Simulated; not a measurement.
All-electron atom: Tl I in [Hg] 6p1.

All-electron calculation, non-relativistic Kohn-Sham, exchange-only PBE, spin-unpolarised, spherical densities, point nucleus; relativity is left out, which matters for an element this heavy. Program: a radial shooting solver on a logarithmic mesh with Libxc functionals.

Energy parts (eV):
| part | energy |
|---|---|
| total | -515943.98 |
| kinetic | 515943.98 |
| electron-nucleus | -1228444.07 |
| Hartree | 206101.75 |
| exchange | -9545.64 |

Orbitals (lengths in bohr, moments of r in powers of bohr):
orbital	occ.	eigenvalue (eV)	<1/r>
1s	2	-76995.27	80.45
2s	2	-12930.31	18.96
2p	6	-12445.02	19.00
3s	2	-3062.297	7.364
3p	6	-2832.083	7.321
3d	10	-2402.457	7.256
4s	2	-665.7826	3.236
4p	6	-565.3204	3.151
4d	10	-380.1082	2.973
4f	14	-130.0613	2.651
5s	2	-102.5860	1.366
5p	6	-69.5672	1.256
5d	10	-17.2423	0.9643
6s	2	-6.8094	0.4413
6p	1	-2.0608	0.3110

The highest occupied level is 6p at -2.061 eV. For comparison, the ionisation energy in NIST's Atomic Spectra Database is 6.108 eV (measured). In exact Kohn-Sham theory the highest level is minus the ionisation energy, but local and semilocal functionals leave it too shallow, through self-interaction and a potential that decays too fast; potentials with the right tail come closer. The density falls to 0.001 e/bohr^3 at r = 4.83 bohr. Virial ratio -V/T = 2.00000. The electron density at the nucleus is 3.818e+05 e/bohr^3. Summed over all electrons, <r^2> = 78.57 bohr^2, which gives a Langevin (diamagnetic) susceptibility term of -62.2 x 10^-6 cm^3/mol.

Beside tabulated values, note that spin-unpolarised runs miss the spin-polarisation part of the exchange energy of open shells.

Timing: the run behind this took 0.11 s of wall time on one thread (processor not recorded).
